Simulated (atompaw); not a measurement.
Building the PAW (atompaw) potential for La (PBE, scalar-relativistic).

La (Z = 57), PAW, made with atompaw 4.2.0.5 (PBE, scalar-relativistic). Core [Kr] 4d10 5s2, reference 4f0 5p6 5d1 6s1.5 6p0.5. Waves: 6s (bound): rc 3.00 bohr; 6s channel at 1.2 Ry: rc 3.00 bohr; 5p (bound): rc 2.75 bohr; 6p (bound): rc 3.00 bohr; 5d (bound): rc 2.45 bohr; 5d channel at 3.4 Ry: rc 3.00 bohr; 4f (bound, empty): rc 1.30 bohr; 4f channel at 3.15 Ry: rc 1.30 bohr. Local part: troulliermartins scheme with l = 4 at 0 Ry, radius 2.60 bohr. Core correction: smooth core density matched at 1.80 bohr. Augmentation charge: sinc compensation charge, radius 2.20 bohr; PAW radius 3.00 bohr; waves and projectors: custom rrkj gramschmidtortho.

All-electron outer shells of the reference configuration (PBE, scalar-relativistic, ld1.x):

```json
{"shell": "4d", "level (eV)": "-104.42", "outermost node (bohr)": "0.32", "outermost maximum (bohr)": "0.68"}
{"shell": "5s", "level (eV)": "-39.49", "outermost node (bohr)": "0.77", "outermost maximum (bohr)": "1.41"}
{"shell": "5p", "level (eV)": "-22.96", "outermost node (bohr)": "0.83", "outermost maximum (bohr)": "1.58"}
{"shell": "4f", "level (eV)": "-4.91", "outermost node (bohr)": "–", "outermost maximum (bohr)": "0.75"}
{"shell": "6s", "level (eV)": "-3.99", "outermost node (bohr)": "1.86", "outermost maximum (bohr)": "3.79"}
{"shell": "5d", "level (eV)": "-3.54", "outermost node (bohr)": "0.95", "outermost maximum (bohr)": "2.21"}
{"shell": "6p", "level (eV)": "-1.61", "outermost node (bohr)": "2.20", "outermost maximum (bohr)": "4.93"}
```

Does this generation succeed?

No. atompaw 4.2.0.5 stopped with "atompaw: The overlap operator has at least one negative eigenvalue!": the overlap operator built from these waves and projectors is not positive definite.

The atompaw run behind this lasted 18 s of wall time on one thread (processor not recorded).
